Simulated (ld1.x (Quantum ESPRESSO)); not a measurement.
## K: TM pseudisation with LDA (PZ), scalar-relativistic reference atom.

| Property | Result |
| --- | --- |
| Element | potassium |
| Generator | ld1.x (Quantum ESPRESSO) 7.5 |
| Type | norm-conserving Troullier–Martins (Kleinman–Bylander form) |
| Functional | LDA (PZ) |
| Relativity | scalar-relativistic |
| Frozen core | [Ne] 3s2 |
| Valence charge | 7 |
| Reference configuration | 3p6 3d0 4s0 4p1 |
| Partial waves | 3p (bound): rc 2.25 bohr; 3d (bound, empty): rc 4.20 bohr; 4s (bound, empty): rc 4.15 bohr |
| Local potential | the s channel |
| Core correction | none |

Occupied shells without a wave of their own: 4p. They enter only through the test configuration that unscreens the potential.

Results:

* Cutoffs needed: 25 Ry and 40 Ry (the cutoffs (Ry, on a coarse ladder) from which the occupation-weighted sum of valence levels, in a spherical-Bessel basis at the reference potential, stays within 10 and 1 mRy of its value at 400 Ry)
* Ghost test: no extra level below or beside the all-electron valence levels (p, d, s, f tested) (spherical-Bessel basis up to 400 Ry, 20 bohr box)
* Largest excitation error: +308 meV (all-electron minus pseudo) for 3p6 3d0 4s0 4p0, out of 6 test configurations

Generation and tests took about 1.5 s on one core of a shared server CPU.
